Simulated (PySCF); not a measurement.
One of the candidates below gave these computed data.

All candidates are C4H12BP.

| technique | computed result |
| --- | --- |
| UV, strongest line | among the 10 lowest singlet transitions: S8 at 7.71 eV (161 nm, f = 0.140) [TDDFT CAM-B3LYP/def2-SVPD] |
| Polarisability | 92.4 au [CAM-B3LYP/def2-SVPD] |
| Triplet | lowest triplet excitation (Tamm–Dancoff): 3.83 eV [TDA CAM-B3LYP/def2-SVPD] |
| Dipole | 0.77 D [CAM-B3LYP/def2-SVPD] |
| Rotational structure | rotational constants A, B, C: 4.299, 1.542, 1.515 GHz [PBE0-D3(BJ)/def2-SVP] |
| 13C NMR | chemical shifts (computed TMS as zero) by class: 33.7 (1 C), 27.8 (3 C) ppm [GIAO KT2/pcSseg-1] |
| UV, first state | lowest singlet excitation: 4.95 eV (251 nm, f = 0.077) [TDDFT CAM-B3LYP/def2-SVPD] |
| Valence photoelectron | vertical ionisation energy: 9.31 eV [ΔSCF CAM-B3LYP/def2-SVPD] |
| NMR, other nuclei | isotropic shieldings of nuclei other than C and H, by class: 14 (1 B), 505 (1 P) ppm [GIAO KT2/pcSseg-1] |

Gas-phase values; electronic properties from PySCF, density fitting. Levels stand in brackets. Geometry: PBE0-D3(BJ)/def2-SVP, one conformer, isolated molecule. Each NMR value is the plain mean over a class of atoms that symmetry, rotation or inversion makes alike.

Task: Which candidate is it?
A. `CCCB(C)P`
B. `CB(P)C(C)C`
C. `CB(C)P(C)C`
D. `[PH3+][BH2-]C1CCC1`
E. `CC(C)(C)BP`

Result: E. It is `CC(C)(C)BP`. Numbering: `[CH3:1][C:2]([CH3:3])([CH3:4])[BH:5][PH2:6]`. 4 carbons fall into 2 classes; from least to most shielded: sp3 carbon bound to boron [C2] (33.7 ppm), methyl carbon [C1/C3/C4] (27.8 ppm, 3 C, up to 2.1 ppm apart in this geometry). The other shieldings belong to: 14 ppm, three-coordinate boron [B5]; 505 ppm, three-coordinate phosphorus [P6]. The first electron is taken from the HOMO, whose largest Löwdin shares are 0.59 on the three-coordinate phosphorus, 0.19 on the three-coordinate boron and 0.06 on each of 2 atoms of one kind (P–H hydrogen). The optimised geometry has point group C1 and is an asymmetric top.

The others, at the same levels:
- `CB(P)C(C)C` fails: it has 3 carbon classes against 2; its computed 13C shifts are 33.1 (1 C), 19.8 (2 C), 17.5 (1 C) ppm, lowest singlet excitation is 5.14 eV (241 nm, f = 0.052) (against 4.95 eV) and vertical ionisation energy is 9.12 eV (against 9.31 eV).
- `[PH3+][BH2-]C1CCC1` fails: it has 3 carbon classes against 2; its computed 13C shifts are 31.8 (2 C), 25.1 (1 C), 22.0 (1 C) ppm, lowest singlet excitation is 6.91 eV (179 nm, f = 0.014) (against 4.95 eV) and lowest triplet excitation (Tamm–Dancoff) is 6.68 eV (against 3.83 eV).
- `CB(C)P(C)C` fails: its computed 13C shifts are 12.4 (2 C), 7.7 (2 C) ppm, rotational constant A is 3.353 GHz (against 4.299 GHz) and smallest rotational constant is 1.429 GHz (against 1.515 GHz).
- `CCCB(C)P` fails: it has 4 carbon classes against 2; its computed 13C shifts are 38.5 (1 C), 23.2 (1 C), 19.5 (1 C), 13.9 (1 C) ppm, lowest singlet excitation is 5.18 eV (239 nm, f = 0.072) (against 4.95 eV) and vertical ionisation energy is 9.15 eV (against 9.31 eV).

Each candidate is one conformer, not necessarily the lowest. The conformers computed, where there is a choice (atom-mapped SMILES and torsion angles):
- `[CH3:1][C:2]([CH3:3])([CH3:4])[BH:5][PH2:6]`: C1–C2–B5–P6 18°, H–P6–B5–C2 -48°, H–P6–B5–C2 -151°
- `[CH3:1][B:2]([PH2:3])[CH:4]([CH3:5])[CH3:6]`: C1–B2–C4–C5 147°, H–P3–B2–C1 46°, H–P3–B2–C1 147°
- `[PH3+:1][BH2-:2][CH:3]1[CH2:4][CH2:5][CH2:6]1`: P1–B2–C3–C4 -70°
- `[CH3:1][B:2]([CH3:3])[P:4]([CH3:5])[CH3:6]`: C1–B2–P4–C5 150°
- `[CH3:1][CH2:2][CH2:3][B:4]([CH3:5])[PH2:6]`: C1–C2–C3–B4 -176°, C2–C3–B4–C5 20°, H–P6–B4–C3 -138°, H–P6–B4–C3 -38°

Wall time of the runs with 18 atoms in the input: KT2/pcSseg-1 NMR shielding (5 runs), 25 to 52 s each; PBE0-D3(BJ)/def2-SVP geometry optimisation (2 runs), 1.7 to 2 min each; TDDFT CAM-B3LYP/def2-SVPD (4 runs), 1.9 to 9 min each. They ran on one thread of various Arm Neoverse processors. The times give a sense of scale, and aren't a controlled comparison. The hosts were shared with other jobs.
